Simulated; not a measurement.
`O=C=[N][GeH]([F])[Cl]`. Charge 0, multiplicity 1.

```xyz
7

O    -2.054   -2.060   -0.253
C    -1.356   -1.225    0.144
N    -0.668   -0.365    0.636
Ge    0.690    0.706    0.125
F    -0.010    2.016   -0.743
Cl    1.957   -0.315   -1.239
H     1.441    1.244    1.330
```

(1) What are the harmonic wavenumbers in cm⁻¹ at PBE0-D4/def2-TZVP (finite differences of forces, unscaled)? (Best estimate.)

(2) Is this a minimum?

(3) Give the ideal-gas thermochemistry at 298.15 K and 1 bar (rigid rotor, harmonic oscillator; point group C1, symmetry number 1).

(4) And at 400, 500, 600, 800 and 1000 K?

(5) Rotational constants (cm⁻¹)?

Results:

(1) Computed: 21, 69, 184, 214, 257, 446, 533, 641, 690, 708, 727, 739, 1461, 2255, 2376.

(2) Yes, all 15 modes are real.

(3) Zero-point energy 67.7 kJ/mol; H(298) − E = 89.0 kJ/mol; entropy 375.2 J/(mol·K), of which translation 172.9, rotation 120.3, vibration 82.0; G(298) − E = -22.9 kJ/mol. Modes under 100 cm⁻¹ are hindered rotations or soft bends, so the harmonic entropy is rough.

(4) 
| T (K) | H − E (kJ/mol) | S (J/mol/K) | G − E (kJ/mol) |
| --- | --- | --- | --- |
| 400 | 100.0 | 406.7 | -62.7 |
| 500 | 111.7 | 432.8 | -104.7 |
| 600 | 124.1 | 455.5 | -149.2 |
| 800 | 150.5 | 493.4 | -244.2 |
| 1000 | 178.3 | 524.4 | -346.1 |

(5) 0.09291, 0.04573, 0.0355.

Wall-clock times of runs on this molecule (7 atoms): PBE0-D4/def2-TZVP relaxation, 65 s; PBE0-D4/def2-TZVP vibrational analysis, 3.6 min. They ran on 4 threads (processor not recorded). The program was a development build.
